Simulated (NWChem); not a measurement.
```csv
,SMILES,formula,geometry optimised at
A,CCOBO,C2H7BO2,PBE0/def2-SVP
B,N[SiH2]S[SiH3],Si2NH7S,PBE-D3(BJ)/def2-SVP
C,[AlH]([CH3])[Br],CH4AlBr,B3LYP/6-31G* (spherical d)
D,O[Si](F)(F)[SeH],SiH2SeOF2,PBE0/def2-SVP
```

Q: Rank by dipole moment, lowest first, as NWChem gives it at B97-D/6-31G*. Flexible species stand in one conformer each, which need not be the lowest.

A: B (1.10 D), A (1.35 D), C (2.19 D), D (2.51 D)
